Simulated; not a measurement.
**Nudged elastic band run: CH₆NSb**

input.yaml

```yaml
crystal:
  periodic: [false, false, false]
  atoms:
    - { symbol: C, position_ang: [-0.387082, 0.655759, -0.752438] }
    - { symbol: "N", position_ang: [0.886615, 0.264612, -0.170338] }
    - { symbol: Sb, position_ang: [0.889717, -1.113308, 1.369983] }
    - { symbol: H, position_ang: [-0.964413, -0.176234, -1.203915] }
    - { symbol: H, position_ang: [-0.225134, 1.418917, -1.53098] }
    - { symbol: H, position_ang: [-1.020076, 1.108871, 0.025447] }
    - { symbol: H, position_ang: [1.561411, -0.00371, -0.883177] }
    - { symbol: H, position_ang: [-0.466316, -2.050331, 0.822891] }
    - { symbol: H, position_ang: [-0.186222, -0.150776, 2.305425] }
basis:
  gaussian: { orbitals: def2-SVPD }
hamiltonian:
  xc: r2scan
  dispersion: d4
neb:
  order_check: false
  images: 7
  f_tol: 0.05
  max_iterations: 60
  final_atoms:
    - { symbol: C, position_ang: [-0.46512091, 0.77066993, -0.96771281] }
    - { symbol: "N", position_ang: [0.50706569, 0.38982991, 0.04732658] }
    - { symbol: Sb, position_ang: [-0.22323434, -0.66129225, 1.6820371] }
    - { symbol: H, position_ang: [-0.8878248, -0.06971642, -1.55432611] }
    - { symbol: H, position_ang: [-0.00455321, 1.47463164, -1.67994348] }
    - { symbol: H, position_ang: [-1.30741479, 1.29841768, -0.4939572] }
    - { symbol: H, position_ang: [1.30616906, -0.08246977, -0.37058805] }
    - { symbol: H, position_ang: [-0.19303926, -2.26281271, 1.00737249] }
    - { symbol: H, position_ang: [1.35645255, -0.903458, 2.31268949] }
  initial_path:
    images:
      - { positions_ang: [[-0.387082, 0.655759, -0.752438], [0.886615, 0.264612, -0.170338], [0.889717, -1.113308, 1.369983], [-0.964413, -0.176234, -1.203915], [-0.225134, 1.418917, -1.53098], [-1.020076, 1.108871, 0.025447], [1.561411, -0.00371, -0.883177], [-0.466316, -2.050331, 0.822891], [-0.186222, -0.150776, 2.305425]] }
      - { positions_ang: [[-0.38899675, 0.66603111, -0.75199256], [0.8560325, 0.26078197, -0.15615918], [0.71874004, -1.10255226, 1.38024047], [-0.96124217, -0.15504434, -1.19866654], [-0.20518395, 1.42028266, -1.55134223], [-1.02869254, 1.1643843, 0.0073742], [1.50496034, -0.07851749, -0.86390262], [-0.29611127, -2.14764511, 0.71744846], [-0.11100621, -0.07392084, 2.39989799]] }
      - { positions_ang: [[-0.39091149, 0.67630321, -0.75154712], [0.82544999, 0.25695194, -0.14198035], [0.54776308, -1.09179652, 1.39049794], [-0.95807134, -0.13385468, -1.19341809], [-0.18523389, 1.42164832, -1.57170446], [-1.03730908, 1.21989761, -0.0106986], [1.44850968, -0.15332498, -0.84462824], [-0.12590654, -2.24495922, 0.61200593], [-0.03579042, 0.00293432, 2.49437099]] }
      - { positions_ang: [[-0.39282624, 0.68657532, -0.75110168], [0.79486749, 0.25312191, -0.12780153], [0.37678612, -1.08104078, 1.40075542], [-0.95490051, -0.11266502, -1.18816963], [-0.16528384, 1.42301398, -1.59206669], [-1.04592562, 1.27541091, -0.0287714], [1.39205902, -0.22813246, -0.82535386], [0.04429819, -2.34227333, 0.50656339], [0.03942537, 0.07978948, 2.58884398]] }
      - { positions_ang: [[-0.39474099, 0.69684742, -0.75065624], [0.76428499, 0.24929187, -0.11362271], [0.20580916, -1.07028503, 1.41101289], [-0.95172968, -0.09147536, -1.18292117], [-0.14533378, 1.42437964, -1.61242892], [-1.05454216, 1.33092421, -0.0468442], [1.33560837, -0.30293995, -0.80607949], [0.21450292, -2.43958745, 0.40112086], [0.11464116, 0.15664465, 2.68331698]] }
      - { positions_ang: [[-0.41233597, 0.71530305, -0.80492038], [0.69998016, 0.28442638, -0.07338539], [0.09854829, -0.96803684, 1.47876894], [-0.93575346, -0.08603563, -1.27577241], [-0.11013864, 1.43694264, -1.62930756], [-1.11776032, 1.32279758, -0.15862245], [1.32824854, -0.24782241, -0.69720663], [0.11261738, -2.39539376, 0.55268377], [0.42509401, -0.10838101, 2.59066011]] }
      - { positions_ang: [[-0.42993095, 0.73375868, -0.85918452], [0.63567534, 0.31956089, -0.03314806], [-0.00871259, -0.86578864, 1.54652499], [-0.91977724, -0.08059589, -1.36862364], [-0.0749435, 1.44950564, -1.6461862], [-1.18097848, 1.31467095, -0.2704007], [1.32088871, -0.19270486, -0.58833377], [0.01073183, -2.35120008, 0.70424667], [0.73554686, -0.37340668, 2.49800324]] }
      - { positions_ang: [[-0.44752593, 0.7522143, -0.91344867], [0.57137052, 0.3546954, 0.00708926], [-0.11597346, -0.76354045, 1.61428105], [-0.90380102, -0.07515616, -1.46147488], [-0.03974835, 1.46206864, -1.66306484], [-1.24419663, 1.30654431, -0.38217895], [1.31352889, -0.13758731, -0.47946091], [-0.09115371, -2.3070064, 0.85580958], [1.04599971, -0.63843234, 2.40534636]] }
      - { positions_ang: [[-0.46512091, 0.77066993, -0.96771281], [0.50706569, 0.38982991, 0.04732658], [-0.22323434, -0.66129225, 1.6820371], [-0.8878248, -0.06971642, -1.55432611], [-0.00455321, 1.47463164, -1.67994348], [-1.30741479, 1.29841768, -0.4939572], [1.30616906, -0.08246977, -0.37058805], [-0.19303926, -2.26281271, 1.00737249], [1.35645255, -0.903458, 2.31268949]] }
```

Launched with:

```bash
$ dft run input.yaml --threads 2 --pin off --max-ram 3072MiB --backend cpu --events-out ev --progress --plain --runs-dir out
```

Output, in part (warnings, iteration lines, the closing report on the highest movable image, with atoms numbered from 0):

```
NEB end point (image 0): max|allowed force component| = 7.509e-3 eV/Å (the criterion of neb.relax_end_points is 1.000e-2)
NEB end point (image 8): max|allowed force component| = 5.524e-3 eV/Å (the criterion of neb.relax_end_points is 1.000e-2)
NEB iter   1: max|band force component| = 1.059e1 eV/Å  barrier→ = 3.6405 eV  barrier← = 3.5785 eV  Δτ_max = 0.2000 Å  (299 SCF iters)
NEB iter   2: max|band force component| = 2.894e0 eV/Å  barrier→ = 2.9773 eV  barrier← = 2.9154 eV  Δτ_max = 0.2000 Å  (245 SCF iters)
NEB iter   3: max|band force component| = 1.395e0 eV/Å  barrier→ = 2.4413 eV  barrier← = 2.3794 eV  Δτ_max = 0.1994 Å  (219 SCF iters)
NEB iter   4: max|band force component| = 7.809e-1 eV/Å  barrier→ = 1.8999 eV  barrier← = 1.8380 eV  Δτ_max = 0.1436 Å  (209 SCF iters)
NEB iter   5: max|band force component| = 3.359e0 eV/Å  barrier→ = 1.8119 eV  barrier← = 1.7500 eV  CI = image 3  Δτ_max = 0.1938 Å  (208 SCF iters)
NEB iter   6: max|band force component| = 1.232e0 eV/Å  barrier→ = 2.3802 eV  barrier← = 2.3182 eV  CI = image 3  Δτ_max = 0.0723 Å  (221 SCF iters)
NEB iter   7: max|band force component| = 8.831e-1 eV/Å  barrier→ = 2.3602 eV  barrier← = 2.2983 eV  CI = image 3  Δτ_max = 0.0800 Å  (209 SCF iters)
NEB iter   8: max|band force component| = 1.781e-1 eV/Å  barrier→ = 2.3583 eV  barrier← = 2.2964 eV  CI = image 3  Δτ_max = 0.1475 Å  (209 SCF iters)
NEB iter   9: max|band force component| = 2.746e-1 eV/Å  barrier→ = 2.3500 eV  barrier← = 2.2880 eV  CI = image 3  Δτ_max = 0.0421 Å  (208 SCF iters)
NEB iter  10: max|band force component| = 1.395e-1 eV/Å  barrier→ = 2.3463 eV  barrier← = 2.2843 eV  CI = image 3  Δτ_max = 0.0657 Å  (211 SCF iters)
NEB iter  11: max|band force component| = 8.488e-2 eV/Å  barrier→ = 2.3443 eV  barrier← = 2.2823 eV  CI = image 3  Δτ_max = 0.0143 Å  (207 SCF iters)
NEB iter  12: max|band force component| = 4.201e-2 eV/Å  barrier→ = 2.3442 eV  barrier← = 2.2822 eV  CI = image 3  Δτ_max = 0.0000 Å  (426 SCF iters)
Total energy: -9158.44408819 eV, -336.5666124246 hartree
Atom 0 at    -0.454073     0.784748    -0.961014 Å, force    -0.012780     0.003579    -0.014847 eV/Å
Atom 1 at     0.657431     0.339413    -0.129151 Å, force     0.001472     0.022033     0.001987 eV/Å
Atom 2 at     0.304009    -1.008027     1.355460 Å, force    -0.004666    -0.026680     0.006069 eV/Å
Atom 3 at    -0.907209     0.000631    -1.594645 Å, force     0.001660     0.002564     0.002190 eV/Å
Atom 4 at    -0.087790     1.586656    -1.623997 Å, force     0.004055    -0.004663     0.001743 eV/Å
Atom 5 at    -1.242884     1.201757    -0.321360 Å, force     0.001565    -0.003057     0.003080 eV/Å
Atom 6 at     1.451664     0.032293    -0.684016 Å, force     0.006476    -0.005183    -0.009576 eV/Å
Atom 7 at    -0.223739    -2.564055     1.067813 Å, force     0.002650     0.010756     0.002901 eV/Å
Atom 8 at     0.591092    -0.419616     2.873808 Å, force    -0.000432     0.000650     0.006452 eV/Å
Dipole moment:    -0.026590    -0.013109    -0.236754 e Å
```

The forces met the threshold. Neighbouring images differ by up to 1.8 eV, so the band resolves the path poorly. A vibrational analysis at the climbing image gives one clearly imaginary mode, 1044i cm⁻¹: a first-order saddle point.

Final band (atoms are numbered from 1 in the order of the input):

```
image  path coordinate (Å)  energy (eV)  height of Sb3 over the plane of its neighbours (Å)
    0                 0.00         0.00                                               -1.00
    1                 0.62         0.07                                               -0.94
    2                 1.25         0.55                                               -0.68
    3                 1.87         2.34                                                0.00
    4                 2.25         1.32                                                0.42
    5                 2.62         0.39                                                0.76
    6                 2.99         0.12                                                0.93
    7                 3.36         0.07                                                0.98
    8                 3.73         0.06                                                0.99
```

The run took 95 s on 2 threads of AMD EPYC 9R45 96-Core Processor (Zen 5) (shared host), peak memory 0.2 GiB.
